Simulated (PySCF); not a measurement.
**Ra (radium, neutral): UHF calculation**

Configuration: [Rn] 7s1 7p1, high-spin 3P determinant (an excited configuration). Computed with PySCF 2.14 in aug-cc-pVTZ-X2C (10s9p7d4f, 100 functions), with the spin-free X2C one-electron Hamiltonian (Gaussian nucleus).

```json
{
  "Total energy": "-24971.683643 hartree",
  "One-electron energy": "-33982.9700 hartree",
  "Hartree (Coulomb) energy": "9452.4099 hartree",
  "Exchange energy": "-441.1235 hartree",
  "⟨S²⟩": "2.0006",
  "⟨L²⟩": "2.123",
  "Sum of ⟨r⟩": "59.06 bohr",
  "Sum of ⟨r²⟩": "133.4 bohr²",
  "Traceless quadrupole moment −½Σ⟨3z² − r²⟩ along its main axis": "-23.1 e·bohr²",
  "Langevin diamagnetic susceptibility": "-106 ×10⁻⁶ cm³/mol"
}
```

```csv
shell,electrons,mean orbital energy (hartree),spread (hartree),"rms radius, mean of both spins (bohr)"
1s α,1,-3839.89798,0,0.0163
1s β,1,-3839.89726,0,0.0163
2s α,1,-711.91619,0,0.0661
2s β,1,-711.91560,0,0.0661
2p α,3,-604.16789,0.00017,0.0617
2p β,3,-604.16764,0.00019,0.0617
3s α,1,-179.59935,0,0.168
3s β,1,-179.59860,0,0.168
3p α,3,-148.75914,0.00003,0.173
3p β,3,-148.75879,0.00041,0.173
3d α,5,-118.14419,0.00026,0.158
3d β,5,-118.14398,0.00037,0.158
4s α,1,-45.70548,0,0.365
4s β,1,-45.70422,0,0.365
4p α,3,-35.39803,0.00035,0.391
4p β,3,-35.39740,0.00096,0.391
4d α,5,-23.71485,0.00076,0.411
4d β,5,-23.71441,0.00098,0.411
4f α,7,-11.24179,0.00092,0.420
4f β,7,-11.24148,0.00106,0.420
5s α,1,-10.04320,0,0.779
5s β,1,-10.04045,0,0.779
5p α,3,-6.84591,0.00056,0.874
5p β,3,-6.84438,0.00213,0.874
5d α,5,-3.03469,0.00180,1.06
5d β,5,-3.03311,0.00282,1.06
6s α,1,-1.66656,0,1.81
6s β,1,-1.65771,0,1.81
6p α,3,-0.85008,0.00209,2.21
6p β,3,-0.84362,0.01089,2.21
7s α,1,-0.22248,0,5.27
7p α,1,-0.12449,0,6.85
```

Spin-orbit coupling, absent here, splits the open shell strongly.

Densities and radii are taken from the X2C orbitals without a picture-change correction, which distorts them close to the nucleus.

Spin-orbit constants ζ (cm⁻¹) from the X2C one-electron operator on these orbitals: bare nucleus, nucleus screened by l(l+1)(2l+1)/3 electrons, and screened by the Breit-Pauli mean field of the electrons.

```json
{"shell": "2p", "bare": "14860000", "screened nucleus": "14520000", "mean field": "n/a"}
{"shell": "3p", "bare": "3419000", "screened nucleus": "3341000", "mean field": "n/a"}
{"shell": "3d", "bare": "520100", "screened nucleus": "461000", "mean field": "n/a"}
{"shell": "4p", "bare": "868100", "screened nucleus": "848400", "mean field": "n/a"}
{"shell": "4d", "bare": "120300", "screened nucleus": "106600", "mean field": "n/a"}
{"shell": "4f", "bare": "27290", "screened nucleus": "18610", "mean field": "n/a"}
{"shell": "5p", "bare": "181500", "screened nucleus": "177400", "mean field": "n/a"}
{"shell": "5d", "bare": "19510", "screened nucleus": "17290", "mean field": "n/a"}
{"shell": "6p", "bare": "25590", "screened nucleus": "25010", "mean field": "n/a"}
{"shell": "7p", "bare": "1744", "screened nucleus": "1705", "mean field": "n/a"}
```

To first order the Landé constant is A = 852.3 cm⁻¹, so the lowest level has J = 0 and lies 0.211 eV below the centre of the term. This holds in LS coupling only.

Run time: the PySCF run behind this took 6.8 s (wall time) on one thread of Arm Neoverse V2. The host was shared with other jobs, which can slow a run. Work shared with other runs, such as the integrals, isn't counted.
